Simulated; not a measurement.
Reactions of CH8GaNSi, SMILES `C[SiH](N)[GaH2]`.

Program: an electronic-structure code. Geometries: PBE0-D4/def2-TZVP. ΔE: electronic, gas phase. CCSD(T)/CBS is the MP2 limit (def2-TZVPP, def2-QZVPP) plus CCSD(T) − MP2 in def2-TZVPP, frozen cores. This one scheme is used for every species. DFT in def2-TZVPP. B3LYP here is the variant with VWN-RPA as its local correlation; programs differ in this. For Br, Ga, Ge outer-core shells are correlated without core-valence functions, which leaves a few kJ/mol of doubt a bond. Scalar relativity is left out up to krypton. One conformer a species, not always the lowest.

```tsv
reaction	ωB97X-V (kJ/mol)	B97M-V (kJ/mol)	HF/CBS(def2) (kJ/mol)	B3LYP-D4 (kJ/mol)
`C[SiH](N)[GaH2]` + `[GeH3][GeH3]` → `C[SiH]([GaH2])[GeH2][GeH3]` + NH₃	13	12	36	7
`C[SiH](N)[GaH2]` + HBr → `C[SiH](N)Br` + `[GaH3]`	-112	-114	-128	-106
`C[SiH](N)[GaH2]` + H₂ → `N[SiH2][GaH2]` + CH₄	-28	-32	-50	-28
`C[SiH](N)[GaH2]` + NH₃ → `[NH2][GaH2]` + `C[SiH2]N`	-49	-44	-62	-44
`C[SiH](N)[GaH2]` + H₂O → `C[SiH](O)[GaH2]` + NH₃	-41	-44	-49	-41
```

(1) Give the CCSD(T)/CBS values in the same order. (An estimate is asked.)

Largest T1 diagnostic: 0.014, for `[NH2][GaH2]`.

Results:

(1) The program gave: 4, -109, -25, -50, -37 kJ/mol.

Wall-clock times of runs on species here: PBE0-D4/def2-TZVP vibrational analysis (14 runs), 0.15 s to 4.6 min each. They ran on 2 to 4 threads of various AMD EPYC and Arm Neoverse processors (where recorded), plus one NVIDIA H100 GPU for one of the runs. Some shared hosts and GPUs; development build.
